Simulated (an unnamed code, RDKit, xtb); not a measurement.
System: C₄H₁₂Sn, charge 0, multiplicity 1. SMILES: [CH3][Sn]([CH3])([CH3])[CH3]

Atoms: C1, Sn2, C3, C4, C5, H6, H7, H8, H9, H10, H11, H12, H13, H14, H15, H16, H17. Bonds: C1-Sn2, C1-H6, C1-H7, C1-H8, Sn2-C3, Sn2-C4, Sn2-C5, C3-H9, C3-H10, C3-H11, C4-H12, C4-H13, C4-H14, C5-H15, C5-H16, C5-H17.

Optimised bond lengths (Å) and angles (degrees) at several levels: UFF with RDKit; GFN1-xTB with xtb; HF/def2-TZVP with the unnamed code; B3LYP-D3(BJ)/def2-TZVP with the unnamed code; wB97X-V/def2-TZVP with the unnamed code.

| coordinate | UFF | GFN1-xTB | HF/def2-TZVP | B3LYP-D3(BJ)/def2-TZVP | wB97X-V/def2-TZVP |
|---|---|---|---|---|---|
| C1-Sn2 | 2.142 | 2.190 | 2.160 | 2.166 | ? |
| C1-H6 | 1.109 | 1.085 | 1.084 | 1.090 | ? |
| Sn2-C3 | 2.142 | 2.190 | 2.160 | 2.166 | ? |
| Sn2-C1-H6 | 109.4 | 110.4 | 110.6 | 110.2 | 110.6 |
| H6-C1-H7 | 109.6 | 108.5 | 108.3 | 108.7 | 108.3 |
| C1-Sn2-C3 | 109.5 | 109.5 | 109.5 | 109.5 | 109.5 |

### Question
What belongs in the gaps?

### Answer

- C1-Sn2, wB97X-V/def2-TZVP: 2.143
- C1-H6, wB97X-V/def2-TZVP: 1.093
- Sn2-C3, wB97X-V/def2-TZVP: 2.143
